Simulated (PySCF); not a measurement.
NMR problem set

PySCF calculation with GFN2-xTB structure and shielding tensors at PBE0/pcSseg-1 (GIAO); gas phase, fast rotation and ring inversion assumed for equivalent nuclei, no relativistic terms, one conformer.

Shifts are taken against calculated references (same method and geometry level): TMS for ¹H (31.72 ppm) and ¹³C (186.93 ppm). Splittings of carbon signals by F and P are missing where no couplings were computed. Where no couplings were computed, multiplicities follow the n + 1 count of equivalent neighbours, and m marks all less simple cases (inequivalent or close neighbours, rings, F or P nearby). Shifts are as computed. Against solution values, carbons near 30 ppm lie about +3 ppm off and those near 130 ppm about +5 ppm. Of 1211 compounds with measured shifts, 218 miss one by over three times the rms of a fit or turn the order of signals round; such compounds aren't used in these exercises.

(1) C5H10O3. ¹H NMR (500 MHz, computed): δ 4.96 (s, 2H), 4.07 (s, 2H), 3.52 (s, 3H), 2.31 (s, 3H). ¹³C{¹H} NMR (computed): δ 214.8 (C), 98.7 (CH2), 75.5 (CH2), 56.5 (CH3), 22.7 (CH3). Identify the compound.

(2) C7H5FO. ¹H NMR (600 MHz, computed): δ 5.42 (m, 1H), 4.81 (d, 1H), 2.21 (s, 3H). ¹³C{¹H} NMR (computed): δ 272.3 (C), 150.5 (C), 140.8 (C), 125.2 (CH), 95.3 (CH), 82.3 (C), 21.3 (CH3). Give a structure.

## Answers

(1) SMILES COCOCC(C)=O. The formula gives 1 degree of unsaturation (no ring in the answer). 5 carbon signals for 5 carbons: no two carbons are equivalent. Carbon types of the structure: 1 × C, 2 × CH2, 2 × CH3, which accounts for all hydrogens. δC 214.8: ketone carbonyl carbon; the double bond to the heteroatom, with no lone-pair donor beside it, deshields it most. δC 98.7: sp3 carbon bearing two oxygens; 2 electronegative neighbours deshield it. δC 75.5: sp3 CH2 bonded to O, α to a carbonyl; deshielded by the electronegative neighbour. δH 3.52: hydrogen on a methyl carbon bonded to O; its carbon carries O, which withdraws density.

The data come from this structure; uniqueness wasn't tested.

(2) SMILES C#C/C=C(/C)C(F)=C=O. The formula gives 5 degrees of unsaturation (no ring in the answer). 7 carbon signals for 7 carbons: no two carbons are equivalent. Carbon types of the structure: 4 × C, 2 × CH, 1 × CH3, which accounts for all hydrogens. δC 272.3: central carbon of a ketene. δC 150.5: fully substituted alkene carbon; an sp2 carbon of a C=C bond. δC 140.8: terminal carbon of a ketene. δC 82.3: alkyne carbon; the triple bond shields along its axis, which puts it between sp3 and sp2 carbons.

The data come from this structure; uniqueness wasn't tested.

Timing: of two timed runs behind this (PBE0/pcSseg-1 NMR shielding; inputs of 14 to 18 atoms), the shorter needed 25 s of wall time and the longer 43 s, on one thread of Arm Neoverse N1 or Arm Neoverse V1. The hosts were shared, so the times are rough.
